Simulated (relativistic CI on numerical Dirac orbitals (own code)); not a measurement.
# Calculated levels, Fm63+

Method of calculation: Dirac-Coulomb-Breit CI, KLI orbitals optimised for each configuration, a model potential for QED, unscaled Slater integrals (own radial code, finite nucleus).

Configuration list (outside the closed core [Ar] 3d10): 4s²4p⁶4d, 4s²4p⁶4f, 4s²4p⁵4d², 4s²4p⁵4d4f, 4s4p⁶4d², 4s4p⁶4d4f, 4s²4p⁶5s, 4s²4p⁶5p, 4s²4p⁶5d, 4s²4p⁵4d5s, 4p⁶4d²4f, 4s²4p⁶5f, 4s4p⁶4f5s, 4s²4p⁵4d5p, 4s²4p⁶5g, 4s²4p⁵4d5d, 4s4p⁶4d5s, 4p⁶4d³, 4p⁵4d⁴, 4p⁵4d³4f, 4p⁶4d4f², 4p⁶4f³, 4p⁵4d²4f², 4p⁵4d4f³, 4p⁶4f²5s, 4s4p⁶4f², 4s4p⁵4f³, 4s4p⁶4f5p, 4s4p⁵4f²5p, 4p⁶4f²5p. Double excitations out of closed p, d and f shells are left out; levels of such configurations are missing from the list, as are those of other unlisted configurations, and high levels can miss mixing partners. These lack a partner that the ground configuration has and come out too high: 4s²4p⁵4d5s, 4s²4p⁵4d5p, 4s²4p⁵4d5d, 4s²4p⁶5d, 4s²4p⁶5f.

The lowest level is 4s²4p⁶4d ²D3/2, with 100 % of that term; Hund's rules for 4s²4p⁶4d give ²D with J = 3/2, in agreement.

```tsv
No.	Configuration	Term	J	E (eV)	%	Next component (%)	Landé g	jj configuration (%)
1	4s²4p⁶4d	²D	3/2	0.000	100		0.789	4d3/2 (100)
2	4s²4p⁶4d	²D	5/2	92.956	100		1.190	4d5/2 (100)
3	4s²4p⁵4d²	⁴D°	3/2	251.574	35	26 ⁴F°	0.947	4p3/2^3 4d3/2^2 (99)
4	4s²4p⁵4d²	⁴D°	1/2	254.785	78	19 ²P°	0.171	4p3/2^3 4d3/2^2 (97)
5	4s²4p⁵4d²	⁴F°	5/2	257.494	32	24 ²D°	1.001	4p3/2^3 4d3/2^2 (99)
6	4s²4p⁵4d²	²G°	7/2	258.991	35	28 ⁴G°	1.016	4p3/2^3 4d3/2^2 (100)
7	4s²4p⁵4d²	²P°	3/2	272.868	35	19 ⁴P°	1.315	4p3/2^3 4d3/2^2 (99)
8	4s²4p⁵4d²	⁴D°	5/2	339.687	47	21 ⁴P°	1.271	4p3/2^3 4d3/2 4d5/2 (99)
9	4s²4p⁵4d²	⁴G°	9/2	344.217	69	20 ²G°	1.165	4p3/2^3 4d3/2 4d5/2 (100)
10	4s²4p⁵4d²	⁴F°	7/2	345.861	42	32 ⁴D°	1.242	4p3/2^3 4d3/2 4d5/2 (98)
11	4s²4p⁵4d²	⁴D°	3/2	349.255	47	34 ²D°	1.096	4p3/2^3 4d3/2 4d5/2 (98)
12	4s²4p⁵4d²	⁴P°	5/2	349.802	37	34 ²F°	1.200	4p3/2^3 4d3/2 4d5/2 (99)
13	4s²4p⁵4d²	²H°	11/2	351.286	74	26 ⁴G°	1.127	4p3/2^3 4d3/2 4d5/2 (99)
14	4s²4p⁵4d²	²G°	7/2	352.272	45	30 ²F°	1.067	4p3/2^3 4d3/2 4d5/2 (99)
15	4s²4p⁵4d²	²S°	1/2	355.846	35	30 ⁴P°	1.624	4p3/2^3 4d3/2 4d5/2 (100)
16	4s²4p⁵4d²	²F°	7/2	359.859	33	32 ²G°	1.125	4p3/2^3 4d3/2 4d5/2 (99)
17	4s²4p⁵4d²	⁴D°	5/2	360.363	46	40 ²D°	1.233	4p3/2^3 4d3/2 4d5/2 (99)
18	4s²4p⁵4d²	⁴S°	3/2	362.705	37	29 ²D°	1.460	4p3/2^3 4d3/2 4d5/2 (99)
19	4s²4p⁵4d²	²G°	9/2	363.785	65	20 ²H°	1.091	4p3/2^3 4d3/2 4d5/2 (100)
20	4s²4p⁵4d²	²F°	5/2	369.449	50	37 4s²4p⁶4f ²F°	0.878	4p3/2^3 4d3/2 4d5/2 (62)
21	4s²4p⁵4d²	²D°	3/2	383.495	45	25 ⁴F°	0.865	4p3/2^3 4d3/2 4d5/2 (98)
22	4s²4p⁵4d²	²P°	1/2	392.092	74	20 ⁴D°	0.632	4p3/2^3 4d3/2 4d5/2 (96)
23	4s²4p⁶4f	²F°	5/2	419.460	61	29 4s²4p⁵4d² ²F°	0.866	4f5/2 (61)
24	4s²4p⁶4f	²F°	7/2	421.098	77	11 4s²4p⁵4d² ²F°	1.159	4f7/2 (77)
25	4s²4p⁵4d²	⁴G°	11/2	436.581	74	26 ²H°	1.216	4p3/2^3 4d5/2^2 (99)
26	4s²4p⁵4d²	²D°	5/2	441.359	53	19 ²F°	1.206	4p3/2^3 4d5/2^2 (100)
27	4s²4p⁵4d²	⁴F°	9/2	444.202	51	42 ²G°	1.201	4p3/2^3 4d5/2^2 (100)
28	4s²4p⁵4d²	²F°	7/2	449.746	46	38 ⁴D°	1.230	4p3/2^3 4d5/2^2 (91)
29	4s²4p⁵4d²	²P°	1/2	450.650	59	26 ²S°	1.103	4p3/2^3 4d5/2^2 (100)
30	4s²4p⁵4d²	²P°	3/2	465.885	56	23 ²D°	1.280	4p3/2^3 4d5/2^2 (100)
31	4s²4p⁵4d²	²F°	7/2	470.356	40	24 ⁴D°	1.148	4p3/2^3 4d5/2^2 (85)
32	4s²4p⁵4d²	²P°	3/2	481.350	55	17 ²D°	1.278	4p3/2^3 4d5/2^2 (97)
33	4s²4p⁵4d²	²D°	5/2	484.453	56	14 ²F°	1.161	4p3/2^3 4d5/2^2 (97)
34	4s²4p⁵4d4f	⁴G	5/2	633.123	84	12 ²F	0.620	4p3/2^3 4d3/2 4f5/2 (99)
35	4s²4p⁵4d4f	²I	11/2	644.385	47	33 ⁴I	0.965	4p3/2^3 4d3/2 4f5/2 (100)
36	4s²4p⁵4d4f	⁴G	7/2	645.084	38	32 ⁴H	0.883	4p3/2^3 4d3/2 4f5/2 (95)
37	4s²4p⁵4d4f	⁴F	3/2	647.913	35	26 ²D	0.843	4p3/2^3 4d3/2 4f5/2 (99)
38	4s²4p⁵4d4f	⁴D	1/2	648.849	64	32 ²P	0.299	4p3/2^3 4d3/2 4f5/2 (98)
39	4s²4p⁵4d4f	⁴H	9/2	650.298	31	30 ²H	0.917	4p3/2^3 4d3/2 4f5/2 (100)
40	4s²4p⁵4d4f	²D	5/2	650.324	29	27 ⁴F	1.021	4p3/2^3 4d3/2 4f5/2 (97)
41	4s²4p⁵4d4f	²F	7/2	653.755	31	27 ²G	1.020	4p3/2^3 4d3/2 4f5/2 (99)
42	4s²4p⁵4d4f	⁴F	3/2	657.206	68	15 ⁴D	0.601	4p3/2^3 4d3/2 4f5/2 (92)
43	4s²4p⁵4d4f	⁴F	5/2	658.810	35	26 ⁴G	0.916	4p3/2^3 4d3/2 4f5/2 (94)
44	4s²4p⁵4d4f	²H	9/2	664.140	38	29 ⁴H	0.992	4p3/2^3 4d3/2 4f5/2 (97)
45	4s²4p⁵4d4f	⁴G	7/2	665.892	32	25 ²G	0.960	4p3/2^3 4d3/2 4f5/2 (96)
46	4s²4p⁵4d4f	⁴P	1/2	666.630	48	25 ²S	1.862	4p3/2^3 4d3/2 4f5/2 (92)
47	4s²4p⁵4d4f	²D	5/2	673.537	33	19 ²F	1.117	4p3/2^3 4d3/2 4f5/2 (98)
48	4s²4p⁵4d4f	²P	3/2	674.560	28	25 ⁴D	1.238	4p3/2^3 4d3/2 4f5/2 (92)
49	4s²4p⁵4d4f	⁴D	7/2	674.870	26	23 ²G	1.146	4p3/2^3 4d3/2 4f7/2 (96)
50	4s²4p⁵4d4f	²H	11/2	678.377	38	30 ⁴G	1.137	4p3/2^3 4d3/2 4f7/2 (98)
51	4s²4p⁵4d4f	⁴F	9/2	680.058	39	34 ⁴G	1.191	4p3/2^3 4d3/2 4f7/2 (95)
52	4s²4p⁵4d4f	⁴I	13/2	682.594	51	37 ²I	1.101	4p3/2^3 4d3/2 4f7/2 (94)
53	4s²4p⁵4d4f	⁴D	7/2	683.922	31	21 ²F	1.177	4p3/2^3 4d3/2 4f7/2 (97)
54	4s²4p⁵4d4f	²F	5/2	684.022	41	22 ⁴D	1.058	4p3/2^3 4d3/2 4f7/2 (92)
55	4s²4p⁵4d4f	²G	9/2	686.178	34	31 ²H	1.057	4p3/2^3 4d3/2 4f7/2 (96)
56	4s²4p⁵4d4f	⁴G	9/2	690.315	33	22 ²G	1.098	4p3/2^3 4d3/2 4f7/2 (95)
57	4s²4p⁵4d4f	²F	5/2	690.895	53	22 ²D	0.950	4p3/2^3 4d3/2 4f7/2 (95)
58	4s²4p⁵4d4f	²P	3/2	692.343	26	25 ²D	1.271	4p3/2^3 4d3/2 4f7/2 (96)
59	4s²4p⁵4d4f	²G	7/2	692.365	41	17 ⁴D	1.034	4p3/2^3 4d3/2 4f7/2 (95)
60	4s²4p⁵4d4f	⁴H	11/2	694.033	38	25 ²H	1.068	4p3/2^3 4d3/2 4f7/2 (94)
61	4s²4p⁵4d4f	²G	7/2	695.225	29	23 ⁴D	1.097	4p3/2^3 4d3/2 4f7/2 (95)
62	4s²4p⁵4d4f	²D	3/2	696.989	49	27 ²P	0.981	4p3/2^3 4d3/2 4f7/2 (89)
63	4s²4p⁵4d4f	⁴P	5/2	698.062	35	28 ²D	1.308	4p3/2^3 4d3/2 4f7/2 (98)
64	4s²4p⁵4d4f	²P	1/2	699.956	50	26 ²S	1.055	4p3/2^3 4d3/2 4f7/2 (92)
65	4s²4p⁵4d²	⁴G°	5/2	734.172	48	40 ²F°	0.753	4p1/2 4p3/2^4 4d3/2^2 (99)
66	4s²4p⁵4d4f	⁴F	5/2	739.642	31	28 ⁴D	1.161	4p3/2^3 4d5/2 4f5/2 (98)
67	4s²4p⁵4d4f	⁴F	7/2	741.202	40	18 ⁴G	1.131	4p3/2^3 4d5/2 4f5/2 (96)
68	4s²4p⁵4d4f	⁴P	3/2	741.268	41	24 ⁴D	1.470	4p3/2^3 4d5/2 4f5/2 (98)
69	4s²4p⁵4d4f	⁴H	11/2	743.811	43	41 ²H	1.099	4p3/2^3 4d5/2 4f5/2 (97)
70	4s²4p⁵4d4f	⁴G	9/2	745.505	41	25 ⁴F	1.155	4p3/2^3 4d5/2 4f5/2 (94)
```

Energies count from the lowest computed level; ° marks odd parity. Filled j subshells are mostly left out of the jj labels.

The mean weight of the leading LS term, summed over parents, in these 70 levels is 47 %, and that of the leading jj configuration (from the same eigenvectors) 96 %, so jj coupling describes them better and the LS labels are nominal.

At this charge energies of transitions that change n are usually good to better than 1 %, and those within a shell (Δn = 0) to a few per cent.

LS names give the leading component of a level, which can be under half, so a name can repeat, a term be missing and a line seem to break the LS rules.

Run time: the calculation behind this took 9.6 s on one thread of Intel Xeon 6975P-C (Granite Rapids). The host was shared with other jobs, which can slow a run.
